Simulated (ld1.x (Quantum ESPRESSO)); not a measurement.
Pseudopotential generation for neodymium (Nd): RRKJ, PBEsol, scalar-relativistic.

* Element: neodymium
* Generator: ld1.x (Quantum ESPRESSO) 7.5
* Type: norm-conserving RRKJ (Kleinman–Bylander form)
* Functional: PBEsol
* Relativity: scalar-relativistic
* Frozen core: [Kr] 4d10
* Valence charge: 14
* Reference configuration: 4f4 5s2 5p6 5d0 6s2 6p0
* Partial waves: 5s (bound): rc 2.00 bohr; 5p (bound): rc 2.75 bohr; 5d (bound, empty): rc 2.40 bohr; 4f (bound): rc 0.75 bohr
* Local potential: all-electron potential smoothed inside 2.45 bohr (lloc = -2)
* Core correction: none
* rho0: 0.001

Occupied shells without a wave of their own: 6s. They enter only through the test configuration that unscreens the potential.

All-electron outer shells of the reference configuration (PBEsol, scalar-relativistic, ld1.x):

```json
{"shell": "4p", "level (eV)": "-225.70", "outermost node (bohr)": "0.32", "outermost maximum (bohr)": "0.59"}
{"shell": "4d", "level (eV)": "-116.57", "outermost node (bohr)": "0.29", "outermost maximum (bohr)": "0.62"}
{"shell": "5s", "level (eV)": "-40.49", "outermost node (bohr)": "0.72", "outermost maximum (bohr)": "1.32"}
{"shell": "5p", "level (eV)": "-22.10", "outermost node (bohr)": "0.77", "outermost maximum (bohr)": "1.50"}
{"shell": "6s", "level (eV)": "-3.52", "outermost node (bohr)": "1.77", "outermost maximum (bohr)": "3.78"}
{"shell": "5d", "level (eV)": "-1.93", "outermost node (bohr)": "0.88", "outermost maximum (bohr)": "2.24"}
{"shell": "4f", "level (eV)": "-1.79", "outermost node (bohr)": "–", "outermost maximum (bohr)": "0.67"}
{"shell": "6p", "level (eV)": "-1.22", "outermost node (bohr)": "2.14", "outermost maximum (bohr)": "5.04"}
```

What the tests gave:

```
Cutoffs needed      : over 300 Ry and over 300 Ry (the cutoffs (Ry, on a coarse ladder) from which the occupation-weighted sum of valence levels, in a spherical-Bessel basis at the reference potential, stays within 10 and 1 mRy of its value at 400 Ry)
Ghost test          : no extra level below or beside the all-electron valence levels (s, p, d, f tested) (spherical-Bessel basis up to 400 Ry, 20 bohr box)
Configuration tests : no test is counted, since the test run did not reproduce the reference configuration
```

The potential misses its own reference levels by up to 0.4 eV.

Generation and tests took about 3.8 s on one core of a shared server CPU.
